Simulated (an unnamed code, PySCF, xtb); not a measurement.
Reaction R1 + R2 → P1, each structure at its B3LYP-D3(BJ)/def2-TZVP stationary point, reached from a drawn start (curvature not checked).
R1: C3H9Al (SMILES [CH3][Al]([CH3])[CH3]), charge 0, multiplicity 1.
P1, C3H11AlO (SMILES O.[CH3][Al]([CH3])[CH3]) (charge 0, multiplicity 1):
```xyz
16

Al     0.09669    -0.00523    -0.16607
C     -0.08363     1.96700    -0.10687
C      1.89756    -0.76018    -0.42234
C     -1.45267    -1.05957    -0.80929
H      0.07954     2.40200    -1.09863
H      0.65268     2.44199     0.55187
H     -1.07685     2.30224     0.21222
H      2.22222    -0.66353    -1.46405
H      1.94149    -1.82627    -0.17874
H      2.65210    -0.25476     0.18845
H     -1.48966    -1.06770    -1.90382
H     -1.40746    -2.11166    -0.50466
H     -2.41711    -0.66043    -0.47576
O     -0.23212    -0.32610     1.85305
H     -1.00816    -0.88255     1.99999
H     -0.37464     0.50495     2.32475
```
R2, H2O (SMILES O) (charge 0, multiplicity 1):
```xyz
3

O      0.00000     0.00000     0.38961
H      0.00000     0.76499    -0.19486
H      0.00000    -0.76499    -0.19486
```

P less R. No zero-point or thermal terms. One arrangement of each flexible species, with no search for the lowest. No counterpoise correction.

Frozen-core correlation throughout.

Codes used: unnamed code; PySCF for the D3/D4 terms; xtb for the GFN methods. Each number belongs to the level named beside it.

```
level                     reaction energy (eV)
------------------------  --------------------
GFN2-xTB                                -0.785
HF/aug-cc-pV(D+d)Z                      -0.594
PBE-D4/def2-TZVPPD                      -0.679
BLYP-D4/def2-TZVPPD                     -0.619
r2SCAN-D4/def2-TZVPPD                   -0.781
CAM-B3LYP-D4/def2-TZVPPD                -0.735
wB97X-V/def2-TZVPPD                        ___
MP2/aug-cc-pV(Q+d)Z                        ___
SCS-MP2/aug-cc-pV(Q+d)Z                    ___
```

What belongs in the gaps?


- wB97X-V/def2-TZVPPD, reaction energy (eV): -0.741
- MP2/aug-cc-pV(Q+d)Z, reaction energy (eV): -0.755
- SCS-MP2/aug-cc-pV(Q+d)Z, reaction energy (eV): -0.711
